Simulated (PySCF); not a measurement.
## Excitation energy of Po⁺ by level of theory

Po⁺ [Xe] 4f14 5d10 6s2 6p3 (4S) → Po⁺ [Xe] 4f14 5d10 6s2 6p2 7s1 (4P), as a difference of total energies. Calculation: PySCF 2.14, in aug-cc-pwCVDZ-PP with ECP60MDF; scalar relativity through the core potential. Correlated levels: valence and next inner shell: nothing frozen outside the core potential. The calculations carry no spin-orbit coupling.

| method | excitation energy (eV) |
| --- | --- |
| UHF | 9.194 |
| MP2 (valence and next inner shell) | 9.189 |
| SCS-MP2 (valence and next inner shell) | 9.149 |
| CCSD (valence and next inner shell) | 9.129 |
| CCSD(T) (valence and next inner shell) | 9.115 |

Task: How much does correlation contribute at CCSD(T) (valence and next inner shell)?

Result: 9.115 − (9.194) = -0.079 eV, measured against UHF.

Spin-orbit coupling is strong in these open shells (close to jj coupling). The scalar numbers leave it out and a first-order estimate fails, so it can dominate the gap to the real levels.

The promoted electron is Rydberg-like, and one or two diffuse shells describe it only roughly, which tends to raise the upper state.
